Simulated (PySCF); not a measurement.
A species of formula C2H5BrOSi has this rotational fingerprint, computed with PySCF 2.14.0, PBE0-D3(BJ)/def2-SVP geometry optimisation, gas phase:

```
Rotational constants : A = 5603, B = 1176, C = 989.8 MHz
Dipole components    : |μa| = 0.49 D, |μb| = 1.02 D, |μc| = 0.03 D
Inertial defect      : -9.19 u·Å²
κ                    : -0.92
```

Question: Which candidate fits, each taken in the one conformer that was computed?
A. `[SiH3:1][O:2]/[CH:3]=[CH:4]\[Br:5]` with Si1–O2–C3–C4 16°
B. `[CH2:1]=[CH:2][O:3][SiH2:4][Br:5]` with C1–C2–O3–Si4 13°, C2–O3–Si4–Br5 -71°
C. `[CH3:1][C:2](=[O:3])[SiH2:4][Br:5]` with C1–C2–Si4–Br5 -1°

Answer: C. It is CC(=O)[SiH2]Br, a near-prolate asymmetric top. The candidates at the same level (rigid rotor, commonest isotopes):

```csv
SMILES,A (MHz),B (MHz),C (MHz),μa (D),μb (D),μc (D),Δ (u·Å²),point group,rotor
C=CO[SiH2]Br,4763,1354,1133,0.88,0.46,0.66,-33.30,C1,asymmetric top
[SiH3]O/C=C\Br,4373,1493,1130,0.30,0.53,0.23,-6.93,–,asymmetric top
CC(=O)[SiH2]Br,5603,1176,989.8,0.49,1.02,0.03,-9.19,–,near-prolate asymmetric top
```

`[SiH3]O/C=C\Br` has B 27 % too high; `C=CO[SiH2]Br` has B 15 % too high. No structure here is proved a minimum.

Timing: 3 timed runs behind this (PBE0-D3(BJ)/def2-SVP geometry optimisation; inputs of 10 atoms) took 42 s to 2.3 min of wall time each, on one thread of Arm Neoverse V2 or Intel Xeon at 2.5 GHz (where recorded). Some hosts were shared, so the times are rough.
